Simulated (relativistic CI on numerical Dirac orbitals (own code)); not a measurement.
**Electric-dipole lines of N⁴⁺**

Calculated at this level of theory: Dirac-Coulomb-Breit CI, orbitals from a KLI potential per configuration, a model potential for QED, valence Slater integrals scaled by 0.85, P86 correlation estimate, and configurations built on the next ion tied to the tabulated ionisation energy (semi-empirical) (own radial code, finite nucleus).

Configurations in the expansion (outside the closed core 1s2): 2s, 2p, 3s, 3p, 3d, 4s, 4p, 4f, 4d. Levels of other configurations are missing.

| λ computed (nm) | λ measured (nm) | Miss (%) | Lower | Upper | A (s⁻¹) | E lower (cm⁻¹) | E upper (cm⁻¹) |
| --- | --- | --- | --- | --- | --- | --- | --- |
| 18.701 |  |  | 2p ²P°1/2 [2] | 4d ²D3/2 [12] | 1.19e+10 | 82425 | 617146 |
| 18.710 |  |  | 2p ²P°3/2 [3] | 4d ²D5/2 [13] | 1.42e+10 | 82674 | 617155 |
| 20.939 | 20.927 | -0.1 | 2s ²S1/2 [1] | 3p ²P°3/2 [6] | 1.16e+10 | 0 | 477589 |
| 20.942 | 20.931 | -0.1 | 2s ²S1/2 [1] | 3p ²P°1/2 [5] | 1.17e+10 | 0 | 477518 |
| 25.002 |  |  | 2p ²P°1/2 [2] | 3d ²D3/2 [7] | 3.48e+10 | 82425 | 482395 |
| 25.016 |  |  | 2p ²P°3/2 [3] | 3d ²D5/2 [8] | 4.17e+10 | 82674 | 482417 |
| 25.017 |  |  | 2p ²P°3/2 [3] | 3d ²D3/2 [7] | 6.95e+09 | 82674 | 482395 |
| 62.889 | 62.874 | 0.0 | 3s ²S1/2 [4] | 4p ²P°3/2 [11] | 1.34e+09 | 455792 | 614804 |
| 71.619 | 71.352 | -0.4 | 3p ²P°1/2 [5] | 4d ²D3/2 [12] | 3.60e+09 | 477518 | 617146 |
| 71.650 | 71.386 | -0.4 | 3p ²P°3/2 [6] | 4d ²D5/2 [13] | 4.32e+09 | 477589 | 617155 |
| 73.705 | 74.819 | +1.5 | 3d ²D3/2 [7] | 4f ²F°5/2 [14] | 8.45e+09 | 482395 | 618071 |
| 73.715 | 74.829 | +1.5 | 3d ²D5/2 [8] | 4f ²F°7/2 [15] | 9.05e+09 | 482417 | 618075 |
| 73.717 | 74.832 | +1.5 | 3d ²D5/2 [8] | 4f ²F°5/2 [14] | 6.04e+08 | 482417 | 618071 |
| 77.916 | 77.817 | -0.1 | 3p ²P°3/2 [6] | 4s ²S1/2 [9] | 1.58e+09 | 477589 | 605932 |
| 120.96 |  |  | 2s ²S1/2 [1] | 2p ²P°3/2 [3] | 3.68e+08 | 0 | 82674 |
| 121.32 |  |  | 2s ²S1/2 [1] | 2p ²P°1/2 [2] | 3.65e+08 | 0 | 82425 |
| 458.79 | 460.50 | +0.4 | 3s ²S1/2 [4] | 3p ²P°3/2 [6] | 4.18e+07 | 455792 | 477589 |
| 460.28 | 462.13 | +0.4 | 3s ²S1/2 [4] | 3p ²P°1/2 [5] | 4.13e+07 | 455792 | 477518 |
| 1127.2 | 1133.1 | +0.5 | 4s ²S1/2 [9] | 4p ²P°3/2 [11] | 9.54e+06 | 605932 | 614804 |
| 1130.8 | 1137.4 | +0.6 | 4s ²S1/2 [9] | 4p ²P°1/2 [10] | 9.45e+06 | 605932 | 614775 |

Wavelengths are those in vacuum, and terms are leading LS components. Brackets give the number of a level in order of energy, since labels repeat. Lines are ranked by strength, with weight on those to low levels. Left out are lines whose two gauges differ by over a factor of 2.5. The table gives the 20 that rank highest among the others. Strong lines can therefore be missing, and weak ones appear. Levels whose partners in the same complex of configurations lie outside the list can be far off, and so can their lines. Rates are taken at the computed energies, electric ones in the length gauge.

Some lines that rank lower, and whose computed interval differs from the measured one by 7 % or more:

```tsv
λ computed (nm)	λ measured (nm)	Miss (%)	Lower	Upper	A (s⁻¹)
2050.8	1506.3	-26.5	3p ²P°1/2 [5]	3d ²D3/2 [7]	3.19e+05
2071.1	1518.8	-26.7	3p ²P°3/2 [6]	3d ²D5/2 [8]	3.71e+05
2080.7	1523.9	-26.8	3p ²P°3/2 [6]	3d ²D3/2 [7]	6.10e+04
4218.1	3603.2	-14.6	4p ²P°1/2 [10]	4d ²D3/2 [12]	1.56e+05
4252.5	3634.1	-14.5	4p ²P°3/2 [11]	4d ²D5/2 [13]	1.83e+05
4269.5	3646.3	-14.6	4p ²P°3/2 [11]	4d ²D3/2 [12]	3.01e+04
```

The measured wavelength is the one that follows from the two measured levels. The miss is the computed interval less the measured one, in per cent of the measured one, so a positive miss means too short a wavelength. Of the 26 lines shown, 19 have both levels paired with measured ones; the size of their miss is 0.6 % in the median and 26.8 % at most. Even a pair in which no doubt was found can be wrongly paired or wrongly tabulated, most likely where its miss stands apart from the others of its configuration. The computed wavelengths are no substitute for measured ones, and since a rate goes as the third or a higher power of the interval, an error in the interval enters the rate several times over. A blank means that a level of the line was not paired with a measured one, not that no measurement exists; such lines were not tested and can miss by more.

Configurations that consist of the next ion and one excited electron were tied to the ionisation energy of NIST ASD (97.8901 eV, measured). Levels on excited terms of the next ion carry the error of that term, and the other configurations are not tied. Rates follow the energies as ν³ (E1, M1) or ν⁵ (E2), so rates, branching and lifetimes can be off by large factors. Over the whole run, shown here or not, 12 excited levels up to 618064 cm⁻¹ could be paired with measured ones. Computed and measured energies differ by 631 cm⁻¹ on average and 2010 at most. Levels without a partner can miss by more.

Measured levels: Moore, Selected Tables of Atomic Spectra, NSRDS-NBS 3, section 4. The table was read from a scan.

Timing: the calculation behind this took 0.45 s of wall time on one thread (processor not recorded).
